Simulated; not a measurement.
A set of 12 reactions (isomerisation), with CCSD(T)/CBS values in kJ/mol:

```
                                                                       reaction      ΔE
                                            `CO[Si](C)(N)Cl` → `CC[Si](N)(O)Cl`   -44.9
                                                `CCC[SiH2]Cl` → `C[Si](C)(C)Cl`  -108.6
                                        `BC(F)[SiH2][SiH3]` → `B[SiH2][SiH2]CF`    20.2
                                                  `B/C=C(/B)CF` → `BB(F)/C=C/C`  -176.2
                                                  `B1CC[SiH2]1` → `CC1B[SiH2]1`    47.1
                                                        `OBC(F)Cl` → `OB(Cl)CF`  -126.8
                                `C[SiH](C)[AlH][Cl]` → `C[SiH2][Al]([CH3])[Cl]`    -9.9
                                                      `C1=COCCC1` → `CC1C=COC1`    14.4
                                                       `C/N=C(\N)O` → `NC1NCO1`   127.7
                                                 `C[SiH]1NCS1` → `[SiH3]C1NCS1`   258.2
                                                   `C[SiH](Cl)I` → `Cl[SiH2]CI`   139.7
`[GeH3][SiH2][SiH2][SiH2][GeH2][GeH3]` → `[SiH3][GeH2][GeH2][SiH2][SiH2][GeH3]`   -15.5
```

Calculated with an electronic-structure code (gas phase, PBE0-D4/def2-TZVP geometries, no zero-point term in ΔE). CCSD(T)/CBS adds triple-zeta CCSD(T) − MP2 to the extrapolated MP2 energy (def2 sets, frozen cores). Double bonds are as drawn, so ΔE can hold a change between cis and trans. Functionals use def2-TZVPP. B3LYP here is the variant with VWN-RPA as its local correlation; programs differ in this. Elements past krypton have def2 core potentials. For Ge, I outer-core shells are correlated without core-valence functions, which leaves a few kJ/mol of doubt a bond. Scalar relativity is left out up to krypton. One conformer a species, not always the lowest. Close contacts that the SMILES don't draw, and that count in the energies: F···B 1.84 Å in `B[SiH2][SiH2]CF`; F···B 1.81 Å in `B/C=C(/B)CF`.

Task: Give the mean, mean absolute and largest difference (level minus CCSD(T)/CBS, kJ/mol) for: PBE-D4, r2SCAN-D4, PBE0-D4, B3LYP-D4, B2PLYP, PBE, r2SCAN, B3LYP, MP2/def2-TZVPP, SCS-MP2/def2-TZVPP, CCSD/def2-TZVPP, CCSD(T)/def2-TZVPP, HF/def2-QZVPP, MP2/CBS(def2). (An estimate is asked.)

Result: the program gave:
| level | mean | mean absolute | largest |
| --- | --- | --- | --- |
| PBE-D4 | 0.8 | 4.9 | -12.5 |
| r2SCAN-D4 | 2.5 | 5.6 | 14.4 |
| PBE0-D4 | 1.7 | 2.3 | 7.8 |
| B3LYP-D4 | 2.3 | 3.8 | 14.8 |
| B2PLYP | 1.5 | 2.8 | 11.7 |
| PBE | 0.7 | 4.7 | -13.9 |
| r2SCAN | 2.4 | 5.6 | 14.3 |
| B3LYP | 2.1 | 4.4 | 15.1 |
| MP2/def2-TZVPP | -0.1 | 2.8 | 5.6 |
| SCS-MP2/def2-TZVPP | 0.2 | 2.0 | 4.9 |
| CCSD/def2-TZVPP | 0.1 | 2.7 | 6.9 |
| CCSD(T)/def2-TZVPP | -0.6 | 1.7 | -5.8 |
| HF/def2-QZVPP | 6.0 | 10.7 | 27.1 |
| MP2/CBS(def2) | 0.5 | 4.0 | 11.3 |

The largest T1 diagnostic in the set is 0.014, for `B[SiH2][SiH2]CF` (customary mark 0.02).

CCSD(T)/CBS is a level of theory with its own doubt, and the functionals carry their triple-zeta basis error, so these figures describe this set and don't rank the functionals.

Wall times of runs on species here (8 to 20 atoms): PBE-D4/def2-TZVPP single point (24 runs), 1.6 to 7.5 s each on 2 to 6 threads, plus one NVIDIA H100 GPU for 3 of the runs; PBE0-D4/def2-TZVPP single point (24 runs), 1.7 to 9.5 s each on 2 to 6 threads, plus one NVIDIA H100 GPU for 3 of the runs; r2SCAN-D4/def2-TZVPP single point (24 runs), 2.2 to 13 s each on 2 to 6 threads, plus one NVIDIA H100 GPU for 3 of the runs; MP2/def2-QZVPP single point (24 runs), 4.2 to 41 s each on 2 to 6 threads, plus one NVIDIA H100 GPU for 4 of the runs; PBE0-D4/def2-TZVP vibrational analysis (10 runs), 91 s to 4.7 min each on 2 to 4 threads, plus one NVIDIA H100 GPU for one of the runs; CCSD(T)/def2-TZVPP single point (24 runs), 4.8 s to 19 min each on 2 to 6 threads, plus one NVIDIA H100 GPU for 4 of the runs. They ran on various AMD EPYC, Arm Neoverse and Intel Xeon processors (where recorded). Some hosts and some GPUs were shared with other jobs. The program was a development build.
